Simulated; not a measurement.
Isolated molecules relaxed with PBE0-D4/def2-TZVP; ΔE leaves out vibrations. CCSD(T)/CBS adds triple-zeta CCSD(T) − MP2 to the extrapolated MP2 energy (def2 sets, frozen cores). Functionals use def2-TZVPP. def2 core potentials past Kr. For Sb, Te outer-core shells are correlated without core-valence functions, which leaves a few kJ/mol of doubt a bond. Each species was taken in one conformer, which may not be the lowest.

Consider the redistribution: `[BH2][SbH][SiH3]` + `CSB[TeH]` → `CSB[SiH3]` + `[BH2][SbH][TeH]`.

CCSD(T)/CBS gives +0.25 eV.

(1) Another level gave +0.31 eV. Which?
A. PBE-QIDH/def2-TZVPP
B. CAM-B3LYP/def2-TZVPP
C. PBE-D4/def2-TZVPP
D. MP2/def2-TZVPP

(2) What do rigid-rotor, harmonic-oscillator terms from PBE0-D4/def2-TZVP frequencies (298.15 K, 1 bar) make of the CCSD(T)/CBS value? (Best estimate.)

Largest T1 diagnostic among the species: 0.015.

Results:

(1) A. PBE-QIDH 0.31, MP2/def2-TZVPP 0.38, CAM-B3LYP 0.18, PBE-D4 0.24 eV.

(2) Computed: ΔZPE = -0.01 eV, ΔH = +0.25 eV, ΔS = -1 J/(mol·K), ΔG = +0.25 eV. Modes under 50 cm⁻¹ make the entropy rough.

Leaving LDA and LC-ωPBE aside and taking each functional with its dispersion term where it has one, the values, not all of them listed here, spread over 0.13 eV, from BHLYP-D4 to PBE-QIDH. LDA lies +0.05 eV from PBE without D4. In def2-TZVPP, CCSD(T) changes the Hartree–Fock value by +0.17 eV (the triples alone add +0.02 eV) and MP2 changes it by +0.24 eV.

CCSD(T)/CBS has its own doubt, a few kJ/mol and more with outer-core shells, so smaller differences from it don't rank the levels.

Wall times of runs on species here (7 to 11 atoms): PBE-D4/def2-TZVPP single point (4 runs), 1.2 to 3.2 s each; PBE0-D4/def2-TZVPP single point (4 runs), 1.4 to 4.5 s each; PBE0-D4/def2-TZVP relaxation (4 runs), 28 s to 1.9 min each; PBE0-D4/def2-TZVP vibrational analysis (4 runs), 61 s to 3.2 min each. They ran on 2 to 4 threads of various Arm Neoverse and Intel Xeon processors. The hosts were shared, so the times are rough. The program was a development build.
